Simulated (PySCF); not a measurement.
Atom-mapped SMILES (the numbers label the heavy atoms): `[F:1]/[CH:2]=[CH:3]/[CH2:4][CH:5]([F:6])[F:7]`. Each H is labelled by its parent atom.

Geometry: PBE0-D3(BJ)/def2-SVP; GIAO shifts from PySCF 2.14, gas phase, non-relativistic, averaged over equivalent atoms.

At PBE0/def2-TZVP (247 basis functions, 27 s wall time on 1 thread of an Arm Neoverse V2, shared host):
```csv
atoms,δ (ppm)
F1,-115.8
F6/F7,-132.2
C2,160.2
C5,118.3
C3,107.0
C4,34.7
H(C2),6.72
H(C5),5.83
H(C3),5.61
H(C4),2.31
```

Chemical shifts δ = σref − σ; CFCl3 for ¹⁹F (σ = 178.85 ppm); ¹³C (σ = 186.65 ppm) and ¹H (σ = 31.48 ppm) against TMS, all at this level.

Predict the values at PBE0/pcSseg-2 on the same geometry.

Answers


```json
{"atoms": "F1", "δ at PBE0/pcSseg-2": "-117.2", "change": "-1.4"}
{"atoms": "F6/F7", "δ at PBE0/pcSseg-2": "-134.6", "change": "-2.4"}
{"atoms": "C2", "δ at PBE0/pcSseg-2": "165.0", "change": "+4.8"}
{"atoms": "C5", "δ at PBE0/pcSseg-2": "120.8", "change": "+2.5"}
{"atoms": "C3", "δ at PBE0/pcSseg-2": "110.9", "change": "+3.9"}
{"atoms": "C4", "δ at PBE0/pcSseg-2": "35.6", "change": "+0.9"}
{"atoms": "H(C2)", "δ at PBE0/pcSseg-2": "6.73", "change": "+0.01"}
{"atoms": "H(C5)", "δ at PBE0/pcSseg-2": "5.83", "change": "+0.00"}
{"atoms": "H(C3)", "δ at PBE0/pcSseg-2": "5.69", "change": "+0.08"}
{"atoms": "H(C4)", "δ at PBE0/pcSseg-2": "2.31", "change": "+0.00"}
```

δ = σ(ref) − σ, references computed at the same level: CFCl3 for ¹⁹F (σ = 175.81 ppm); ¹³C (σ = 184.13 ppm), ¹H (σ = 31.25 ppm) vs TMS.

The largest change is at C2 (alkene CH). Cost: 322 basis functions, 45 s wall time on 1 thread of an Arm Neoverse V2, shared host. The order of the carbon signals is the same at both levels.

Unscaled 19F shifts against computed CFCl3 carry errors that often reach 10 to 50 ppm.
